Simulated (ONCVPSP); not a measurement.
LDA (Perdew-Wang 92) ONCV dataset for polonium, scalar-relativistic all-electron reference.

```
Element                 : polonium (Po)
Generator               : ONCVPSP 4.0.1
Type                    : optimised norm-conserving Vanderbilt (ONCV)
Functional              : LDA (Perdew-Wang 92)
Relativity              : scalar-relativistic
Frozen core             : [Kr] 4d10 4f14
Valence charge          : 24
Reference configuration : 5s2 5p6 5d10 6s2 6p2 (charge +2)
Partial waves           : 5s+6s: rc 1.20 bohr, ncon 4, nbas 7, qcut 9.1 1/bohr, 2 projectors; 5p+6p: rc 1.30 bohr, ncon 4, nbas 9, qcut 12.5 1/bohr, 2 projectors; 5d: rc 1.25 bohr, ncon 4, nbas 7, qcut 8.7 1/bohr, 2 projectors, debl 1.2 Ha
Local potential         : polynomial inside 0.80 bohr (lpopt 1, dvloc0 3 Ha)
Core correction         : none
```

In the d channel the program set the typed energies aside and used -1.898, 0.250 Ha.

All-electron outer shells of the reference configuration (LDA (PZ), scalar-relativistic, ld1.x):

```json
{"shell": "4d", "level (eV)": "-477.28", "outermost node (bohr)": "0.18", "outermost maximum (bohr)": "0.38"}
{"shell": "4f", "level (eV)": "-192.00", "outermost node (bohr)": "–", "outermost maximum (bohr)": "0.34"}
{"shell": "5s", "level (eV)": "-190.57", "outermost node (bohr)": "0.43", "outermost maximum (bohr)": "0.76"}
{"shell": "5p", "level (eV)": "-124.69", "outermost node (bohr)": "0.47", "outermost maximum (bohr)": "0.83"}
{"shell": "5d", "level (eV)": "-51.63", "outermost node (bohr)": "0.50", "outermost maximum (bohr)": "0.99"}
{"shell": "6s", "level (eV)": "-34.35", "outermost node (bohr)": "0.95", "outermost maximum (bohr)": "1.77"}
{"shell": "6p", "level (eV)": "-21.48", "outermost node (bohr)": "1.10", "outermost maximum (bohr)": "2.16"}
```

**Question.** Does the generator finish with these settings?

**Answer.** Yes, a potential is produced and its reference levels are reproduced.

**Question.** Estimate the cutoffs (Ha) at which the residual kinetic energy of the hardest occupied pseudo-wave falls to 1 and 0.1 mHa per electron.

**Answer.** 50 Ha and 58 Ha.

**Question.** What does a ghost test show?

**Answer.** No bound ghost flagged; GHOST(+) flagged for s at 107.6 eV.

**Question.** Tests: 5s2 5p6 5d10 6s2 6p4; 5s2 5p6 5d10 6s2 6p3; 5s2 5p6 5d10 6s2 6p1; 5s2 5p6 5d10 6s1 6p4. Which has the largest error in its energy relative to the reference configuration, and how large is it?

**Answer.** 5s2 5p6 5d10 6s2 6p1, with -12 meV (all-electron minus pseudo) on +25.87 eV.

Timing: the ONCVPSP run behind this needed 4 s on one thread (processor not recorded).
